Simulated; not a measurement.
Rn LXXXVI, 1 electrons, occupied as 1s1 (the NIST ground configuration). Method: Dirac Kohn-Sham, BLYP, spin-unpolarised, spherical densities, finite nucleus; Fermi nuclear charge, rms radius 5.6915 fm; computed with a radial shooting solver on a logarithmic mesh with Libxc functionals.

Normalised radial functions P(r) = r R(r) (large component), r in bohr:

r	1s1/2	2s1/2	2p1/2
0.0009274	2.3136	0.9439	0.1354
0.001124	2.6435	1.0749	0.1631
0.001351	2.9932	1.2122	0.1957
0.001637	3.3929	1.3667	0.2377
0.001967	3.8070	1.5235	0.2876
0.002365	4.2469	1.6852	0.3495
0.002865	4.7250	1.8536	0.4302
0.003444	5.1891	2.0061	0.5270
0.00414	5.6416	2.1389	0.6476
0.005016	6.0768	2.2402	0.8045
0.006029	6.4287	2.2820	0.9909
0.007247	6.6824	2.2464	1.2188
0.008781	6.8024	2.0984	1.5067
0.01056	6.7412	1.8222	1.8340
0.01279	6.4620	1.3677	2.2280
0.01537	5.9741	0.7579	2.6474
0.01848	5.2812	-0.0182	3.0886
0.02239	4.3841	-0.9705	3.5369
0.02691	3.4320	-1.9483	3.9056
0.03235	2.4843	-2.8815	4.1540
0.0392	1.6033	-3.6618	4.2169
0.04712	0.9382	-4.0843	4.0384
0.05664	0.4787	-4.0945	3.6127
0.06862	0.1989	-3.6625	2.9508
0.08249	0.0702	-2.9365	2.2108
0.09995	0.0185	-2.0492	1.4610
0.1201	0.0038	-1.2124	0.8319
0.1444	0.0006	-0.5732	0.3820
0.175	0.0000	-0.2052	0.1337
0.2103	0.0000	-0.0580	0.0372

1s1/2: eigenvalue -112229 eV, 0 radial nodes, <r> = 0.0149 bohr, 90 % of the charge inside 0.0274 bohr. 2s1/2 (empty): eigenvalue -28968 eV, 1 radial node at r = 0.0184 bohr, <r> = 0.0605 bohr, 90 % of the charge inside 0.0954 bohr. 2p1/2 (empty): eigenvalue -28758 eV, 0 radial nodes, <r> = 0.0485 bohr, 90 % of the charge inside 0.0817 bohr.

Timing: the calculation behind this took 0.02 s on one thread (processor not recorded).
